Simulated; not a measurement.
The numbers below are computed, except where a source is named.
Species: Lv I. Configuration: [Rn] 5f14 6d10 7s2 7p4 (a chosen configuration; the ground configuration is not known).

Code: a radial shooting solver on a logarithmic mesh with Libxc functionals. Model: scalar-relativistic Kohn-Sham, BLYP, spin-polarised, spherical densities, finite nucleus; open shells are filled with parallel spins first (spin-orbit coupling, left out, can overturn this in heavy ions); Fermi nuclear charge, rms radius 6.12 fm (estimated from 0.836 A^(1/3) + 0.57 fm).

Energy parts (hartree):
total: -51646.9740
kinetic: 70719.5146
electron-nucleus: -139740.7438
Hartree: 18106.9069
exchange-correlation: -732.6517

Orbitals (lengths in bohr, moments of r in powers of bohr; r(90%) holds 90 % of the orbital's charge):
| orbital | occ. | eigenvalue (hartree) | r(90%) | <1/r> | <r^4> | <r^2> |
|---|---|---|---|---|---|---|
| 1s up | 1 | -7791.258 | 0.0176 | 206.4 | 4.917e-08 | 0.0001233 |
| 1s down | 1 | -7791.257 | 0.0176 | 206.4 | 4.917e-08 | 0.0001233 |
| 2s up | 1 | -1615.745 | 0.0611 | 48.67 | 5.822e-06 | 0.001784 |
| 2s down | 1 | -1615.745 | 0.0611 | 48.67 | 5.822e-06 | 0.001784 |
| 2p up | 3 | -1180.335 | 0.0654 | 32.97 | 7.697e-06 | 0.001943 |
| 2p down | 3 | -1180.335 | 0.0654 | 32.97 | 7.697e-06 | 0.001943 |
| 3s up | 1 | -437.1444 | 0.149 | 17.13 | 0.0002096 | 0.01171 |
| 3s down | 1 | -437.1440 | 0.149 | 17.13 | 0.0002096 | 0.01171 |
| 3p up | 3 | -321.6051 | 0.168 | 12.93 | 0.0003325 | 0.01456 |
| 3p down | 3 | -321.6047 | 0.168 | 12.93 | 0.0003325 | 0.01456 |
| 3d up | 5 | -256.7289 | 0.160 | 11.54 | 0.0002725 | 0.01254 |
| 3d down | 5 | -256.7285 | 0.160 | 11.54 | 0.0002725 | 0.01254 |
| 4s up | 1 | -127.4271 | 0.308 | 7.455 | 0.003890 | 0.05225 |
| 4s down | 1 | -127.4266 | 0.308 | 7.455 | 0.003890 | 0.05225 |
| 4p up | 3 | -90.11344 | 0.352 | 5.903 | 0.006665 | 0.06799 |
| 4p down | 3 | -90.11290 | 0.352 | 5.903 | 0.006665 | 0.06799 |
| 4d up | 5 | -65.47976 | 0.372 | 5.255 | 0.008141 | 0.07352 |
| 4d down | 5 | -65.47919 | 0.372 | 5.255 | 0.008141 | 0.07352 |
| 4f up | 7 | -43.31317 | 0.363 | 4.881 | 0.007225 | 0.06583 |
| 4f down | 7 | -43.31262 | 0.363 | 4.881 | 0.007225 | 0.06583 |
| 5s up | 1 | -34.49257 | 0.592 | 3.546 | 0.05460 | 0.1987 |
| 5s down | 1 | -34.49155 | 0.592 | 3.546 | 0.05460 | 0.1987 |
| 5p up | 3 | -21.95010 | 0.696 | 2.844 | 0.1038 | 0.2723 |
| 5p down | 3 | -21.94917 | 0.696 | 2.844 | 0.1037 | 0.2723 |
| 5d up | 5 | -12.84615 | 0.794 | 2.435 | 0.1735 | 0.3459 |
| 5d down | 5 | -12.84500 | 0.794 | 2.436 | 0.1735 | 0.3458 |
| 5f up | 7 | -4.61113 | 0.955 | 2.020 | 0.3603 | 0.4731 |
| 5f down | 7 | -4.60956 | 0.955 | 2.020 | 0.3602 | 0.4730 |
| 6s up | 1 | -7.01075 | 1.18 | 1.650 | 0.8582 | 0.7869 |
| 6s down | 1 | -7.00815 | 1.18 | 1.650 | 0.8582 | 0.7870 |
| 6p up | 3 | -3.45893 | 1.49 | 1.264 | 2.159 | 1.231 |
| 6p down | 3 | -3.45656 | 1.49 | 1.264 | 2.152 | 1.230 |
| 6d up | 5 | -0.96265 | 2.07 | 0.9199 | 8.144 | 2.264 |
| 6d down | 5 | -0.95508 | 2.06 | 0.9241 | 7.911 | 2.237 |
| 7s up | 1 | -0.79144 | 2.82 | 0.6569 | 27.74 | 4.323 |
| 7s down | 1 | -0.76901 | 2.80 | 0.6627 | 27.08 | 4.267 |
| 7p up | 3 | -0.19898 | 4.53 | 0.4146 | 183.7 | 10.53 |
| 7p down | 1 | -0.16857 | 4.69 | 0.4085 | 212.3 | 11.11 |

The highest occupied level is 7p down at -4.587 eV. Summed over all electrons, <r^2> = 97.29 bohr^2, which gives a Langevin (diamagnetic) susceptibility term of -77.1 x 10^-6 cm^3/mol. The density falls to 0.001 e/bohr^3 at r = 4.92 bohr.

Time and hardware: the calculation behind this took 0.35 s of wall time on one thread (processor not recorded).
